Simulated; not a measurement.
C3H12HfSSi⁻, that is (Me)3Hf-S-SiH3 with one electron more. The state is a doublet with charge -1. Geometry B3LYP-D4/def2-SVP, that of the neutral singlet.

```xyz
18

Hf   -0.2736    0.3394    0.3008
C     0.0058    1.0560   -1.7792
C    -1.7825    1.6793    1.2089
C    -1.2101   -1.6687    0.2107
S     1.8226    0.3780    1.6348
Si    2.7729   -1.0115    0.3055
H    -0.1196    0.2428   -2.5186
H    -0.7515    1.8313   -2.0073
H     1.0002    1.5080   -1.9506
H    -2.7365    1.6543    0.6485
H    -1.4360    2.7302    1.2231
H    -2.0064    1.3904    2.2535
H    -0.7201   -2.4059    0.8730
H    -1.1971   -2.0851   -0.8141
H    -2.2694   -1.5967    0.5257
H     3.1494   -2.2716    1.0024
H     1.7809   -1.3542   -0.7703
H     3.9708   -0.4159   -0.3469
```

In the def2 sets Hf takes a core potential; there is no spin–orbit coupling. At LDA (SPW92)/def2-TZVPD, PBE-D4/def2-TZVPD, PBE0-D4/def2-TZVPD the highest occupied level of the charge -1 doublet lies above zero (up to 2.01 eV). Energy differences put its binding near zero (-0.03 eV; vertical, against the charge 0 singlet, at PBE-D4/def2-TZVPD), which leaves it undecided.

Q: Estimate the α-spin orbital energies around the gap (eV) with LDA (SPW92)/def2-TZVPD, PBE-D4/def2-TZVPD, PBE0-D4/def2-TZVPD.

A: 
```tsv
orbital	LDA (SPW92)/def2-TZVPD	PBE-D4/def2-TZVPD	PBE0-D4/def2-TZVPD
HOMO−5	-3.31	-3.15	-4.18
HOMO−4	-2.70	-2.55	-3.52
HOMO−3	-2.49	-2.34	-3.29
HOMO−2	-2.31	-2.13	-3.09
HOMO−1	-2.19	-2.04	-3.01
HOMO	1.91	2.01	1.61
LUMO	2.18	2.30	2.95
LUMO+1	2.22	2.49	3.14
LUMO+2	2.35	2.52	3.26
LUMO+3	2.67	2.76	3.45
LUMO+4	2.75	2.88	3.57
LUMO+5	2.80	2.92	3.68
β HOMO	-2.15	-2.01	-2.98
β LUMO	2.22	2.42	3.04
```

Cost: 3 timed runs behind this (inputs of 18 atoms) took 17 s to 1.9 min of wall time each, on 4 threads of Arm Neoverse V2. Among them: PBE-D4/def2-TZVPD single point, 19 s; PBE0-D4/def2-TZVPD single point, 1.9 min. Launch command: `dft run in.yaml --threads 4 --pin off --events-out ev --progress --plain --max-ram 4787MiB`. This isn't a like-for-like benchmark. The hosts were shared, and the program was a development build.
